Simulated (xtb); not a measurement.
xtb input (GFN1-xTB):

```bash
xtb mol.xyz --gfn 1 --sp --chrg 0 --uhf 1
```
mol.xyz:
```
5

Al     0.07951754    -0.50892024    -0.01259072
O      1.09530182     0.46530510    -0.97250662
H      1.06115209     1.42158845    -1.04595819
O     -1.17764818     0.06171992     0.98554525
H     -1.43610916     0.97817455     1.10532848
```

Output:

```
           -------------------------------------------------
          |                Calculation Setup                |
           -------------------------------------------------

           -------------------------------------------------
          |                 G F N 1 - x T B                 |
           -------------------------------------------------

        Reference                      10.1021/acs.jctc.7b00118
      * Hamiltonian:
        H0-scaling (s, p, d)           1.850000    2.250000    2.000000
        zeta-weighting                 0.000000
      * Dispersion:
        s8                             2.400000
        a1                             0.630000
        a2                             5.000000
        s9                             0.000000
      * Repulsion:
        kExp                           1.500000
        rExp                           1.000000
      * Coulomb:
        alpha                          2.000000
        third order                    atomic
        anisotropic                    false
      * Halogen bond correction:
        rad-scale                      1.300000
        damping                        0.440000

          ...................................................
          :                      SETUP                      :
          :.................................................:
          :  # basis functions                  22          :
          :  # atomic orbitals                  21          :
          :  # shells                           11          :
          :  # electrons                        17          :
          :  # halogen bonds                     0          :
          :  max. iterations                   250          :
          :  Hamiltonian                  GFN1-xTB          :
          :  restarted?                      false          :
          :  GBSA solvation                  false          :
          :  PC potential                    false          :
          :  electronic temp.          300.0000000     K    :
          :  accuracy                    1.0000000          :
          :  -> integral cutoff          0.2500000E+02      :
          :  -> integral neglect         0.1000000E-07      :
          :  -> SCF convergence          0.1000000E-05 Eh   :
          :  -> wf. convergence          0.2000000E-04 e    :
          :  Broyden damping             0.4000000          :
          :  net charge                          0          :
          :  unpaired electrons                  1          :
          ...................................................

 iter      E             dE          RMSdq      gap      omega  full diag
   1    -11.8845391 -0.118845E+02  0.570E+00    7.22       0.0  T
   2    -11.8856673 -0.112820E-02  0.337E+00    6.95       1.0  T
   3    -11.8858365 -0.169206E-03  0.169E-01    6.68       1.0  T
   4    -11.8858838 -0.473178E-04  0.688E-03    6.76       6.5  T
   5    -11.8858841 -0.254937E-06  0.149E-03    6.77      30.1  T
   6    -11.8858841 -0.373788E-08  0.207E-05    6.77    2157.7  T
   7    -11.8858841 -0.355271E-14  0.262E-06    6.77   17048.6  T

   *** convergence criteria satisfied after 7 iterations ***

         #    Occupation            Energy/Eh            Energy/eV
      -------------------------------------------------------------
         1        2.0000           -0.7483172             -20.3627
       ...           ...                  ...                  ...
         3        2.0000           -0.5823550             -15.8467
         4        2.0000           -0.5814983             -15.8234
         5        2.0000           -0.5285842             -14.3835
         6        2.0000           -0.5070638             -13.7979
         7        2.0000           -0.4928250             -13.4105
         8        2.0000           -0.4794372             -13.0462
         9        1.0000           -0.3668590              -9.9827 (HOMO)
        10                         -0.1182260              -3.2171 (LUMO)
        11                         -0.1066696              -2.9026
        12                         -0.0835891              -2.2746
        13                         -0.0583233              -1.5871
        14                          0.0071569               0.1947
       ...                                ...                  ...
        21                          1.0939812              29.7687
      -------------------------------------------------------------
                  HL-Gap            0.2486331 Eh            6.7657 eV
             Fermi-level           -0.3328453 Eh           -9.0572 eV

 SCC (total)                   0 d,  0 h,  0 min,  0.007 sec
 SCC setup                      ...        0 min,  0.000 sec (  2.376%)
 Dispersion                     ...        0 min,  0.000 sec (  1.216%)
 classical contributions        ...        0 min,  0.000 sec (  0.632%)
 integral evaluation            ...        0 min,  0.002 sec ( 23.858%)
 iterations                     ...        0 min,  0.002 sec ( 31.933%)
 molecular gradient             ...        0 min,  0.002 sec ( 35.454%)
 printout                       ...        0 min,  0.000 sec (  4.210%)

         :::::::::::::::::::::::::::::::::::::::::::::::::::::
         ::                     SUMMARY                     ::
         :::::::::::::::::::::::::::::::::::::::::::::::::::::
         :: total energy             -11.829708453555 Eh    ::
         :: gradient norm              0.046220898319 Eh/a0 ::
         :: HOMO-LUMO gap              6.765650513360 eV    ::
         ::.................................................::
         :: SCC energy               -11.885884068819 Eh    ::
         :: -> electrostatic           0.099945399475 Eh    ::
         :: repulsion energy           0.057032355716 Eh    ::
         :: dispersion energy         -0.000856740452 Eh    ::
         :: halogen bond corr.         0.000000000000 Eh    ::
         :: add. restraining           0.000000000000 Eh    ::
         :: total charge               0.000000000000 e     ::
         :::::::::::::::::::::::::::::::::::::::::::::::::::::

           -------------------------------------------------
          |                Property Printout                |
           -------------------------------------------------

    * Orbital Energies and Occupations

         #    Occupation            Energy/Eh            Energy/eV
      -------------------------------------------------------------
         1        2.0000           -0.7483172             -20.3627
         2        2.0000           -0.7344417             -19.9852
         3        2.0000           -0.5823550             -15.8467
         4        2.0000           -0.5814983             -15.8234
         5        2.0000           -0.5285842             -14.3835
         6        2.0000           -0.5070638             -13.7979
         7        2.0000           -0.4928250             -13.4105
         8        2.0000           -0.4794372             -13.0462
         9        1.0000           -0.3668590              -9.9827 (HOMO)
        10                         -0.1182260              -3.2171 (LUMO)
        11                         -0.1066696              -2.9026
        12                         -0.0835891              -2.2746
        13                         -0.0583233              -1.5871
        14                          0.0071569               0.1947
        15                          0.0191931               0.5223
        16                          0.0474184               1.2903
        17                          0.0914402               2.4882
        18                          0.3503572               9.5337
        19                          0.3727023              10.1417
Note: The following floating-point exceptions are signalling: IEEE_DENORMAL
normal termination of xtb
        20                          0.4434097              12.0658
        21                          1.0939812              29.7687
      -------------------------------------------------------------
                  HL-Gap            0.2486331 Eh            6.7657 eV
             Fermi-level           -0.3328453 Eh           -9.0572 eV

  Mulliken/CM5 charges         n(s)   n(p)   n(d)
     1Al    0.53604  0.53996   1.225  0.864  0.375
     2O    -0.61807 -0.79754   1.650  4.968  0.000
     3H     0.35005  0.52756   0.650  0.000  0.000
     4O    -0.61807 -0.79754   1.650  4.968  0.000
     5H     0.35005  0.52756   0.650  0.000  0.000

Wiberg/Mayer (AO) data.
largest (>0.10) Wiberg bond orders for each atom

 ---------------------------------------------------------------------------
     #   Z sym  total        # sym  WBO       # sym  WBO       # sym  WBO
 ---------------------------------------------------------------------------
     1  13 Al   2.439 --     2 O    1.181     4 O    1.181
     2   8 O    2.067 --     1 Al   1.181     3 H    0.837
     3   1 H    0.880 --     2 O    0.837
     4   8 O    2.067 --     1 Al   1.181     5 H    0.837
     5   1 H    0.880 --     4 O    0.837
 ---------------------------------------------------------------------------

Topologies differ in total number of bonds
Writing topology from bond orders to xtbtopo.mol

 dipole moment from electron density (au)
     X       Y       Z
  -0.1069   0.6841   0.0169  total (Debye):    1.760

           -------------------------------------------------
          | TOTAL ENERGY              -11.829708453555 Eh   |
          | GRADIENT NORM               0.046220898319 Eh/α |
          | HOMO-LUMO GAP               6.765650513360 eV   |
           -------------------------------------------------

------------------------------------------------------------------------
------------------------------------------------------------------------
 total:
 SCF:
```
